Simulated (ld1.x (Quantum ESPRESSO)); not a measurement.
# PBE PAW dataset for Li (Z = 3), scalar-relativistic all-electron reference.

Li (Z = 3), PAW, made with ld1.x (Quantum ESPRESSO) 7.5 (PBE, scalar-relativistic). Core none, reference 1s2 2s1 2p0. Waves: 1s (bound): rcut 0.95, rcutus 1.10 bohr; 2s (bound): rcut 0.95, rcutus 1.10 bohr; 2p (bound, empty): rcut 3.50, rcutus 4.80 bohr; 2p channel at 0.45 Ry: rcut 3.50, rcutus 4.80 bohr. Local part: all-electron potential smoothed inside 2.05 bohr (lloc = -1). Core correction: none. Augmentation charge: BESSEL, radius 0.65 bohr.

(1) Estimate the cutoffs (Ry, on a coarse ladder) from which the occupation-weighted sum of valence levels, in a spherical-Bessel basis at the reference potential, stays within 10 and 1 mRy of its value at 400 Ry.

(2) What does a ghost test show?

(3) Is the overlap operator S = 1 + Σ q|β⟩⟨β| positive definite (Bessel basis up to 400 Ry)?

(4) Which valence shell sets the plane-wave cutoff?

## Answers

(1) 50 Ry and 70 Ry.

(2) No extra level below or beside the all-electron valence levels (s, p, d, f tested).

(3) Yes: its lowest eigenvalue is 0.24 (p channel).

(4) 2s: its level needs 70 Ry to come within 1 mRy, against 45 Ry for 1s.

Its largest configuration-test error is -0.6 meV (1s2 2s0 2p1). 1 of 4 tests not solved or not reliable. Not counted: 1s1 2s1 2p0 (solver errors, printed error -37.3 eV).

The calculation behind this took 1.5 s of wall time on one thread (processor not recorded).
